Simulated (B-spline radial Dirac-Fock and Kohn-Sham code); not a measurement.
## X-ray scattering factor of Lr⁸⁶⁺

System: lawrencium as Lr⁸⁶⁺, configuration [Ne] 3s2 3p5.

These are calculated numbers from a B-spline atomic structure program; the model is Dirac-Fock orbitals of the configuration average with a finite nucleus. f₀ is the Fourier transform of the spherical electron density, S the Waller-Hartree incoherent function, and s = sin θ/λ. The electron scattering factor follows from the Mott-Bethe formula f_e = 0.023934 Å⁻¹·(Z − f₀)/s².

```
s (Å⁻¹)      f₀      S  f_e (Å)
      0  17.000  0.000        –
   0.05  16.997  0.003  823.354
   0.07  16.995  0.006  420.090
   0.08  16.994  0.008  321.637
    0.1  16.990  0.012  205.857
   0.13  16.983  0.020  121.818
   0.16  16.974  0.030   80.427
    0.2  16.960  0.047   51.482
   0.25  16.937  0.074   32.957
   0.31  16.904  0.113   21.443
   0.39  16.848  0.178   13.557
   0.48  16.770  0.268    8.958
    0.6  16.644  0.415    5.741
   0.75  16.449  0.637    3.683
   0.94  16.148  0.976    2.353
   1.17  15.710  1.455    1.526
   1.46  15.063  2.138    0.987
   1.82  14.152  3.054    0.642
   2.26  12.952  4.189    0.422
   2.82  11.420  5.546    0.276
   3.52   9.699  7.011    0.180
   4.39   8.039  8.464    0.118
   5.48   6.667  9.832    0.077
```

f₀ starts at the number of electrons, 17, and has fallen to half at s ≈ 4.15 Å⁻¹. The sum of ⟨r²⟩ over the electrons is 0.1367 bohr². For an ion f_e diverges as s goes to zero, because of the net charge.
